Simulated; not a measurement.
Species: the beryllium ion Be+. Configuration: [He] 2s1 (the NIST ground configuration).

Calculated with a radial shooting solver on a logarithmic mesh with Libxc functionals: Dirac Kohn-Sham, PBEsol, spin-unpolarised, spherical densities, finite nucleus; Fermi nuclear charge, rms radius 2.519 fm.

Energy parts (hartree):
| part | energy |
|---|---|
| total | -14.18762 |
| kinetic | 14.12572 |
| electron-nucleus | -31.71011 |
| Hartree | 5.78993 |
| exchange-correlation | -2.39316 |

Orbitals (lengths in bohr, moments of r in powers of bohr; r(90%) holds 90 % of the orbital's charge):
orbital  occ.  eigenvalue (hartree)  r(90%)  small-component weight
1s1/2       2              -4.29859   0.759                1.78e-04
2s1/2       1              -0.49894    3.57                1.96e-05

The highest occupied level is 2s1/2 at -13.577 eV. Summed over all electrons, <r^2> = 6.713 bohr^2, which gives a Langevin (diamagnetic) susceptibility term of -5.32 x 10^-6 cm^3/mol. The density falls to 0.001 e/bohr^3 at r = 3.47 bohr. The electron density at the nucleus is 35.24 e/bohr^3.

Timing: the calculation behind this took 0.03 s of wall time on one thread (processor not recorded).
